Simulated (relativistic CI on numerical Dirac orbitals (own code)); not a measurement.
**Inner-shell lines of Lv91+**

These numbers are calculated, not measured: Dirac-Coulomb-Breit CI, orbitals from a KLI potential per configuration, QED by a radiative potential, valence Slater integrals scaled by 0.9 (own radial code, finite nucleus).

CI space (outside the closed core 1s2 2p6 3s2 3p6): 2s²3d⁷, 2s3d⁷4p. Levels of other configurations are missing.

The table holds the strongest lines. The upper levels have an inner-shell vacancy. Auger decay, open to those above the ionisation limit, is not computed, and radiative decays to configurations outside the model are missing too. Absolute energies can be off by a few tenths of a per cent, and at this charge the scaling can make term splittings too narrow, so close lines can change order. LS names give the leading component, which can be well under half, for lower levels too. Brackets number the levels in order of energy.

```
 E (eV)                  Upper              Lower   A (s⁻¹)  gA (s⁻¹)
42131.7   2s3d⁷4p ⁴G°11/2 [20]   2s²3d⁷ ⁴F9/2 [1]  1.32e+15  1.59e+16
42132.3    2s3d⁷4p ⁴F°9/2 [21]   2s²3d⁷ ⁴F9/2 [1]  6.70e+14  6.70e+15
42138.1    2s3d⁷4p ²F°7/2 [26]   2s²3d⁷ ²D5/2 [3]  1.32e+15  1.06e+16
42140.9    2s3d⁷4p ²D°5/2 [24]   2s²3d⁷ ²P3/2 [2]  1.32e+15  7.95e+15
42149.1   2s3d⁷4p ²I°13/2 [36]  2s²3d⁷ ²H11/2 [6]  1.33e+15  1.86e+16
42150.8   2s3d⁷4p ⁴G°11/2 [34]   2s²3d⁷ ⁴F9/2 [5]  1.27e+15  1.53e+16
42152.6    2s3d⁷4p ⁴G°9/2 [32]   2s²3d⁷ ⁴F7/2 [4]  1.15e+15  1.15e+16
42155.9    2s3d⁷4p ²D°3/2 [30]   2s²3d⁷ ²D5/2 [3]  1.33e+15  5.31e+15
42156.2    2s3d⁷4p ²G°9/2 [48]  2s²3d⁷ ²F7/2 [10]  1.13e+15  1.13e+16
42156.5    2s3d⁷4p ⁴F°9/2 [35]   2s²3d⁷ ⁴F9/2 [5]  6.46e+14  6.46e+15
42156.8   2s3d⁷4p ⁴G°11/2 [39]  2s²3d⁷ ²H11/2 [6]  6.95e+14  8.34e+15
42158.9    2s3d⁷4p ²F°7/2 [54]  2s²3d⁷ ²F5/2 [11]  7.85e+14  6.28e+15
42159.6    2s3d⁷4p ⁴D°7/2 [44]   2s²3d⁷ ⁴P5/2 [8]  7.88e+14  6.31e+15
42159.8    2s3d⁷4p ⁴F°5/2 [40]   2s²3d⁷ ⁴P3/2 [7]  1.28e+15  7.67e+15
42161.5    2s3d⁷4p ²F°7/2 [22]   2s²3d⁷ ⁴F9/2 [1]  1.33e+15  1.06e+16
42161.6    2s3d⁷4p ²F°5/2 [63]  2s²3d⁷ ²D3/2 [12]  1.32e+15  7.92e+15
42164.3    2s3d⁷4p ²G°9/2 [23]   2s²3d⁷ ⁴F9/2 [1]  6.56e+14  6.56e+15
42171.6    2s3d⁷4p ⁴G°9/2 [71]  2s²3d⁷ ²G7/2 [16]  9.46e+14  9.46e+15
42171.8   2s3d⁷4p ²H°11/2 [69]  2s²3d⁷ ²H9/2 [15]  1.33e+15  1.60e+16
42175.6    2s3d⁷4p ⁶G°7/2 [67]  2s²3d⁷ ⁴F5/2 [13]  1.25e+15  1.00e+16
42176.1    2s3d⁷4p ⁴P°3/2 [53]   2s²3d⁷ ⁴P5/2 [8]  1.29e+15  5.17e+15
42177.3    2s3d⁷4p ²F°7/2 [86]  2s²3d⁷ ²D5/2 [18]  1.32e+15  1.06e+16
42178.0    2s3d⁷4p ⁴I°9/2 [45]   2s²3d⁷ ⁴F9/2 [5]  5.77e+14  5.77e+15
42179.3   2s3d⁷4p ²I°11/2 [52]  2s²3d⁷ ²H11/2 [6]  6.21e+14  7.45e+15
42181.3    2s3d⁷4p ⁴D°7/2 [47]   2s²3d⁷ ⁴F9/2 [5]  9.25e+14  7.40e+15
42183.2    2s3d⁷4p ²G°9/2 [74]  2s²3d⁷ ²H9/2 [15]  7.85e+14  7.85e+15
42184.0    2s3d⁷4p ²G°9/2 [56]  2s²3d⁷ ²H11/2 [6]  1.24e+15  1.24e+16
42186.6    2s3d⁷4p ⁴D°5/2 [72]  2s²3d⁷ ⁴F5/2 [13]  8.49e+14  5.10e+15
42190.0    2s3d⁷4p ⁴H°7/2 [81]  2s²3d⁷ ²G7/2 [16]  6.83e+14  5.46e+15
42194.6    2s3d⁷4p ²D°3/2 [88]  2s²3d⁷ ²D5/2 [18]  1.33e+15  5.34e+15
42198.1    2s3d⁷4p ²F°5/2 [84]  2s²3d⁷ ²G7/2 [16]  1.20e+15  7.20e+15
42199.6   2s3d⁷4p ²F°5/2 [113]  2s²3d⁷ ²D3/2 [19]  1.33e+15  7.97e+15
42202.5    2s3d⁷4p ²G°7/2 [83]  2s²3d⁷ ²H9/2 [15]  8.10e+14  6.48e+15
43453.3   2s3d⁷4p ⁴G°11/2 [94]   2s²3d⁷ ⁴F9/2 [1]  4.98e+14  5.98e+15
43468.0  2s3d⁷4p ²I°13/2 [152]  2s²3d⁷ ²H11/2 [6]  4.95e+14  6.93e+15
```

The run behind this took 0.34 s on one thread (processor not recorded).
